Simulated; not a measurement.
Tc4+, configuration [Kr] 4d3 (the NIST ground configuration). Method: scalar-relativistic Kohn-Sham, r2SCAN, spin-unpolarised, spherical densities, finite nucleus; meta-GGA in the generalised Kohn-Sham scheme; Fermi nuclear charge, rms radius 4.4112 fm; computed with a radial shooting solver on a logarithmic mesh with Libxc functionals.

Unscreened Slater integrals over Kohn-Sham orbitals (cm^-1).

integral,value
"F0(4d,4d)",138230
"F2(4d,4d)",70666
"F4(4d,4d)",46717
"F0(4d,4p)",152480
"F2(4d,4p)",76640
"G1(4d,4p)",96293
"G3(4d,4p)",59268
"F0(4d,4s)",157290
"G2(4d,4s)",70770
"F0(4d,3d)",184950
"F2(4d,3d)",35788
"F4(4d,3d)",15704
"G0(4d,3d)",11681
"G2(4d,3d)",13229
"G4(4d,3d)",9979.8
"F0(4p,4p)",172650
"F2(4p,4p)",91347
"F0(4p,4s)",179940
"G1(4p,4s)",122690
"F0(4p,3d)",222870
"F2(4p,3d)",52243
"G1(4p,3d)",16703
"G3(4p,3d)",16176
"F0(4s,4s)",188410
"F0(4s,3d)",239590
"G2(4s,3d)",19593
"F0(3d,3d)",501160
"F2(3d,3d)",247630
"F4(3d,3d)",157520

Derived for the open shells (J is the average intra-shell exchange parameter used in DFT+U). 4d: Racah B = F2/49 - 5 F4/441 = 912.5 cm^-1, C = 35 F4/441 = 3708 cm^-1, C/B = 4.06, F4/F2 = 0.661, J = (F2 + F4)/14 = 8385 cm^-1.

The calculation behind this took 0.07 s (wall time) on one thread (processor not recorded).
